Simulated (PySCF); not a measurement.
Spectra and structures to be paired. Method: TDDFT PBE0/def2-SVPD, vertical, gas phase, core orbitals frozen in the response (PySCF). Geometries: GFN2-xTB; one conformer of each isolated species. Triplets are in the Tamm–Dancoff approximation.

A. `c1cc(oc1O)C(C)=O`
B. `C#C[C@@H]1C=C1C(Cl)(Cl)Cl`
C. `[SiH3]CC[SiH2]CCl`
D. `N1CC[Si@H]1C[SiH3]`
E. `C[S@](=O)c1ccc(O)o1`

Lowest singlet levels (six at most, fewer where fewer were computed) with oscillator strengths:

1. 258 nm (f 0.010); 232 nm (f 0.000); 217 nm (f 0.002); 212 nm (f 0.121); 209 nm (f 0.004); 204 nm (f 0.001); T1 3.86 eV
2. 186 nm (f 0.029); 174 nm (f 0.003); 169 nm (f 0.004); 168 nm (f 0.012); 167 nm (f 0.031); 161 nm (f 0.004); T1 5.99 eV
3. 222 nm (f 0.006); 204 nm (f 0.009); 201 nm (f 0.027); 184 nm (f 0.009); 178 nm (f 0.021); 177 nm (f 0.004); T1 5.29 eV
4. 243 nm (f 0.231); 238 nm (f 0.012); 227 nm (f 0.009); 214 nm (f 0.048); 203 nm (f 0.032); 200 nm (f 0.015); T1 3.63 eV
5. 311 nm (f 0.000); 266 nm (f 0.373); 229 nm (f 0.000); 197 nm (f 0.010); 191 nm (f 0.000); 189 nm (f 0.008); T1 2.96 eV

Problem. Which spectrum belongs to which structure?

Solution. 1 = B, 2 = C, 3 = D, 4 = E, 5 = A.
- A: S1 at 3.99 eV, HOMO-1→LUMO (97%); Löwdin shares by element: HOMO carbon 56% or more, oxygen 13% or more (atoms not listed hold the other 32%); LUMO carbon 48% or more, oxygen 20% or more (atoms not listed hold the other 33%); HOMO -6.56 and LUMO -1.44 eV; point group Cs, 3 of its 6 listed states under f = 0.0005.
- B: S1 at 4.81 eV, HOMO→LUMO (97%); Löwdin shares by element: HOMO carbon 84% or more (atoms not listed hold the other 16%); LUMO carbon 61% or more, chlorine 16% or more (atoms not listed hold the other 23%); HOMO -7.70 and LUMO -1.69 eV.
- C: S1 at 6.67 eV, HOMO→LUMO (73%), HOMO→LUMO+1 (15%), HOMO→LUMO+2 (10%); Löwdin shares by element: HOMO chlorine 55%, carbon 20% or more, silicon 11% or more; LUMO silicon 24%, chlorine 21%, carbon 11% or more (atoms not listed hold the other 44%); HOMO -7.98 and LUMO 0.03 eV.
- D: S1 at 5.58 eV, HOMO→LUMO (98%); Löwdin shares by element: HOMO nitrogen 55%, carbon 12% or more, silicon 9% or more, hydrogen 5% or more (atoms not listed hold the other 19%); LUMO silicon 29% or more, hydrogen 21% or more, carbon 9% or more (atoms not listed hold the other 41%); HOMO -6.54 and LUMO 0.42 eV.
- E: S1 at 5.10 eV, HOMO→LUMO (89%); Löwdin shares by element: HOMO carbon 49% or more, oxygen 11% or more (atoms not listed hold the other 40%); LUMO carbon 46% or more, sulfur 16% (atoms not listed hold the other 39%); HOMO -6.30 and LUMO -0.37 eV.

Timing: 5 timed runs behind this (TDDFT PBE0/def2-SVPD; inputs of 12 to 17 atoms) took 41 s to 1.9 min of wall time each (median 66 s), on one thread of various Arm Neoverse processors (where recorded). Some hosts were shared, so the times are rough.
